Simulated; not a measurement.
Q: The mean radii <r> (bohr) of the occupied orbitals of an atom or ion are listed with their occupations. Calculated with a radial shooting solver on a logarithmic mesh with Libxc functionals: scalar-relativistic Kohn-Sham, BLYP, spin-polarised, spherical densities, point nucleus.

| orbital | occ. | <r> |
|---|---|---|
| 1s up | 1 | 0.009354 |
| 1s down | 1 | 0.009354 |
| 2s up | 1 | 0.03942 |
| 2s down | 1 | 0.03942 |
| 2p up | 3 | 0.04060 |
| 2p down | 3 | 0.04060 |
| 3s up | 1 | 0.1035 |
| 3s down | 1 | 0.1035 |
| 3p up | 3 | 0.1145 |
| 3p down | 3 | 0.1145 |
| 3d up | 5 | 0.1060 |
| 3d down | 5 | 0.1059 |
| 4s up | 1 | 0.2208 |
| 4s down | 1 | 0.2208 |
| 4p up | 3 | 0.2511 |
| 4p down | 3 | 0.2511 |
| 4d up | 5 | 0.2595 |
| 4d down | 5 | 0.2595 |
| 4f up | 7 | 0.2457 |
| 4f down | 7 | 0.2457 |
| 5s up | 1 | 0.4340 |
| 5s down | 1 | 0.4338 |
| 5p up | 3 | 0.5067 |
| 5p down | 3 | 0.5065 |
| 5d up | 5 | 0.5680 |
| 5d down | 5 | 0.5680 |
| 6s up | 1 | 0.8623 |
| 6s down | 1 | 0.8639 |
| 5f up | 7 | 0.6579 |
| 5f down | 5 | 0.6589 |
| 6p up | 3 | 1.072 |
| 6p down | 3 | 1.075 |
| 6d up | 5 | 1.428 |
| 6d down | 5 | 1.426 |
| 7s up | 1 | 2.002 |
| 7s down | 1 | 1.993 |
| 7p up | 3 | 3.067 |
| 7p down | 1 | 3.146 |

Name the element and its charge. Open shells, if any, are filled with parallel spins first.

A: Z = 114, flerovium, charge 0: Fl in [Rn] 5f12 6d10 7s2 7p4. The 1s radius gives Z: for a bare nucleus <r> = (2 gamma + 1)/(2Z) with gamma = sqrt(1 - (Z/c)^2), 0.009254 bohr for Z = 114, and screening makes it slightly larger (0.009354 here). The occupations add up to 114, and the charge is Z minus that.

Run time: the run behind this took 0.41 s of wall time on one thread (processor not recorded).
